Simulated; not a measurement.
Reaction (isomerisation): `C[S][GeH2][SiH3]` → `C[SiH2][GeH2][SH]`

Gas-phase electronic energies from the program, PBE0-D4/def2-TZVP geometries. CCSD(T)/CBS is the MP2 limit (def2-TZVPP, def2-QZVPP) plus CCSD(T) − MP2 in def2-TZVPP, frozen cores. Functionals use def2-TZVPP. B3LYP here is the variant with VWN-RPA as its local correlation; programs differ in this. For Ge outer-core shells are correlated without core-valence functions, which leaves a few kJ/mol of doubt a bond. Scalar relativity is left out up to krypton. Each species was taken in one conformer, which may not be the lowest.

`C[S][GeH2][SiH3]`:

```xyz
12

C    -0.288   -2.105    0.284
S     1.227   -1.456   -0.472
Ge    0.478    0.519   -1.162
Si   -0.047    1.889    0.717
H    -0.619   -1.485    1.117
H    -0.047   -3.098    0.662
H    -1.088   -2.194   -0.452
H    -0.758    0.292   -2.059
H     1.617    1.116   -2.004
H     1.200    2.211    1.457
H    -0.972    1.159    1.624
H    -0.705    3.152    0.287
```

`C[SiH2][GeH2][SH]`:

Cartesian coordinates in Å:
```
C -1.311 1.264 -0.410
Si -0.905 -0.315 0.508
Ge 1.458 -0.570 0.656
S 2.280 -0.536 -1.428
H -0.969 2.136 0.151
H -2.388 1.357 -0.567
H -0.816 1.270 -1.384
H -1.423 -1.504 -0.226
H -1.502 -0.321 1.873
H 2.154 0.628 1.325
H 1.911 -1.861 1.367
H 1.510 -1.548 -1.863
```

```csv
level,ΔE (kJ/mol)
r2SCAN-D4,-56.9
PBE0-D4,-55.1
B3LYP-D4,-53.6
ωB97X-V,-54.2
PBE,-53.5
PBE0,-55.5
MP2/def2-QZVPP,-56.2
MP2/CBS(def2),-55.8
```

Problem. What does CCSD(T)/CBS give? (Best estimate.)

Solution. Computed: -54.8 kJ/mol. The listed levels differ from it by -2.1, -0.3, 1.2, 0.6, 1.3, -0.7, -1.4, -1.0 kJ/mol.

Largest T1 diagnostic among the species: 0.011.

CCSD(T)/CBS has its own doubt, a few kJ/mol and more with outer-core shells, so smaller differences from it don't rank the levels.

Wall times of runs on species here (12 atoms): PBE0-D4/def2-TZVPP single point (2 runs), 4.4 to 5.5 s each; r2SCAN-D4/def2-TZVPP single point (2 runs), 5.5 to 7 s each; B3LYP-D4/def2-TZVPP single point (2 runs), 6.5 to 8 s each; MP2/def2-QZVPP single point (2 runs), 37 s each; PBE0-D4/def2-TZVP relaxation (2 runs), 42 to 46 s each; CCSD(T)/def2-TZVPP single point (2 runs), 3 to 5.3 min each. They ran on 4 threads of Arm Neoverse V1 or Intel Xeon at 2.8 GHz. The hosts were shared, so the times are rough. The program was a development build.
